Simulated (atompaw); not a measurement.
# californium: one change to a PAW (atompaw) potential, before and after

| Item | Value |
| --- | --- |
| Element | californium (Cf) |
| Generator | atompaw 4.2.0.5 |
| Type | PAW |
| Functional | PBE |
| Relativity | scalar-relativistic |
| Frozen core | [Xe] 4f14 5d10 |
| Valence charge | 20 |
| Reference configuration | 5f10 6s2 6p6 6d0 7s2 7p0 |
| Partial waves | 6s (bound): rc 1.95 bohr; 7s (bound): rc 2.90 bohr; 6p (bound): rc 2.55 bohr; 7p (bound, empty): rc 2.90 bohr; 6d (bound, empty): rc 2.90 bohr; 6d channel at 2.25 Ry: rc 2.90 bohr; 5f (bound): rc 1.15 bohr; 5f channel at 0.05 Ry: rc 1.15 bohr |
| Local potential | bessel scheme, radius 2.60 bohr |
| Core correction | smooth core density matched at 2.85 bohr |
| Augmentation charge | sinc compensation charge, radius 2.45 bohr; PAW radius 2.90 bohr; waves and projectors: custom rrkj vanderbiltortho |

All-electron outer shells of the reference configuration (PBE, scalar-relativistic, ld1.x):

| shell | level (eV) | outermost node (bohr) | outermost maximum (bohr) |
| --- | --- | --- | --- |
| 5p | -262.20 | 0.37 | 0.63 |
| 5d | -126.44 | 0.39 | 0.71 |
| 6s | -56.30 | 0.69 | 1.18 |
| 6p | -24.14 | 0.79 | 1.44 |
| 5f | -4.06 | 0.38 | 0.87 |
| 7s | -3.97 | 1.56 | 3.29 |
| 7p | -0.87 | 2.05 | 5.09 |
| 6d | -0.76 | 0.95 | 2.44 |

Change: all radii scaled by about 1.19 (s 2.32, p 3.02, d 3.44, f 1.36 bohr); local potential bessel scheme, radius 3.08 bohr; augmentation sinc compensation charge, radius 2.90 bohr; PAW radius 3.44 bohr; waves and projectors: custom rrkj vanderbiltortho; core correction smooth core density matched at 3.38 bohr.

Cutoffs: the cutoffs (Ry, on a coarse ladder) from which the occupation-weighted sum of valence levels, in a spherical-Bessel basis at the reference potential, stays within 10 and 1 mRy of its value at 400 Ry; they do not see the model core or the augmentation charge, which bear on the density cutoff.

Question: What does the change do?

Answer: The potential gets softer (160 Ry and 230 Ry → 100 Ry and 160 Ry); neither file shows a bound ghost. A larger radius leaves more room for a smooth pseudo-wave, so fewer plane waves are needed.

```csv
quantity,base,changed
"cutoff, loose",160 Ry,100 Ry
"cutoff, tight",230 Ry,160 Ry
loose cutoff by channel (10 mRy a level),"s 12 Ry, p 10 Ry, f 100 Ry","s 10 Ry, p 8 Ry, f 70 Ry"
bound ghosts,none,none
lowest overlap eigenvalue by channel,"s 0.38, p 0.09, d 0.30, f 1.00","s 0.41, p 0.68, d 0.88, f 1.00"
```

 The cutoffs see the waves, projectors and local potential, not the compensation charge or the core.

Time and hardware: two timed runs behind this took 14 s of wall time each, on one thread (processor not recorded).
